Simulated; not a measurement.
Cr II, 23 electrons, occupied as [Ar] 4s(up 0.5, down 0.5) 3d(up 3, down 1) (fractional occupations, a model configuration).

Calculated with a radial shooting solver on a logarithmic mesh with Libxc functionals: scalar-relativistic Kohn-Sham, PBE, spin-polarised, spherical densities, point nucleus.

Energy parts (eV):
total: -28579.216
kinetic: 28869.509
electron-nucleus: -67941.367
Hartree: 11807.290
exchange-correlation: -1314.648

Orbitals (lengths in bohr, moments of r in powers of bohr; <r^-3> diverges for s and p1/2; r(90%) holds 90 % of the orbital's charge):
orbital,occ.,eigenvalue (eV),<r^4>,<r^-3>,<1/r>,r(90%)
1s down,1,-5892.663,0.00007592,-,23.88,0.113
1s up,1,-5892.655,0.00007592,-,23.88,0.113
2s up,1,-679.6082,0.01810,-,5.049,0.455
2s down,1,-678.8504,0.01803,-,5.054,0.455
2p up,3,-573.0329,0.01418,361.5,4.950,0.427
2p down,3,-572.4544,0.01411,362.1,4.953,0.426
3s up,1,-86.7075,1.400,-,1.573,1.34
3s down,1,-84.6936,1.412,-,1.571,1.35
3p up,3,-58.0124,2.039,43.60,1.437,1.47
3p down,3,-56.0353,2.077,43.33,1.433,1.48
3d up,3,-14.5456,11.21,3.365,1.070,2.19
3d down,1,-12.7838,13.91,3.245,1.048,2.29
4s up,0.5,-11.6547,143.6,-,0.4514,4.29
4s down,0.5,-11.0700,160.1,-,0.4381,4.41

The highest occupied level is 4s down at -11.070 eV. Summed over all electrons, <r^2> = 27.31 bohr^2, which gives a Langevin (diamagnetic) susceptibility term of -21.6 x 10^-6 cm^3/mol.

The calculation behind this took 0.22 s of wall time on one thread (processor not recorded).
